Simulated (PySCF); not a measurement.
C4H6, triplet, at a GFN2-xTB geometry (a higher spin typed on purpose: for a closed-shell molecule this is an excited state).

PySCF was given this input:
```python
from pyscf import gto, scf, dft

mol = gto.M(
    atom='''
C     1.754599    0.263780   -0.676610
C     0.650068   -0.060478    0.177821
C    -0.686995    0.056533   -0.167933
C    -1.727704   -0.257642    0.660565
H     2.194844    1.246211   -0.672374
H     2.208582   -0.479428   -1.309498
H     0.872095   -0.428401    1.179121
H    -0.911263    0.421928   -1.162435
H    -2.748788   -0.149124    0.344629
H    -1.555276   -0.624346    1.657495
''',
    basis='pcseg-1',
    charge=0,
    spin=2,
    verbose=3,
)

mf = dft.UKS(mol)
mf.xc = 'r2scan'
mf.kernel()
```

Problem. What is the computed dipole moment (R2SCAN/pcseg-1 in PySCF)?

Solution. 0.18 D

Problem. Give the total energy at the level R2SCAN/pcseg-1.

Solution. -155.7751 Eh

Problem. What number of basis functions does R2SCAN/pcseg-1 give?

Solution. 86

Problem. What <S^2> does R2SCAN/pcseg-1 give?

Solution. 2.043

Problem. Estimate the HOMO energy that R2SCAN/pcseg-1 returns for this input.

Solution. -4.85 eV

These values belong to the state on which the SCF converged, which isn't shown to be the lowest.
